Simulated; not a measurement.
`N[Si]1(F)[CH2][GeH2]1`, charge 0, multiplicity 1.

**Question.** Give a relaxed structure at PBE0-D4/def2-TZVP. (An estimate is asked.)

**Answer.** Computed: 
Z-matrix (Å, degrees):
```
Si
F 1 1.600
C 1 1.837 2 114.8
N 1 1.692 2 114.7 3 139.5
Ge 1 2.279 2 119.0 3 -66.8
H 3 1.088 1 118.5 2 -4.3
H 3 1.087 1 120.2 2 140.1
H 4 1.008 1 121.2 2 -81.1
H 4 1.006 1 121.8 2 72.4
H 5 1.531 1 124.1 2 11.9
H 5 1.531 1 123.1 2 -162.4
```
This is one stationary point; other conformers may exist.

Wall-clock time of a run on this molecule: PBE0-D4/def2-TZVP vibrational analysis, 3.7 min. It ran on 4 threads of Arm Neoverse V1. Shared host; development build.
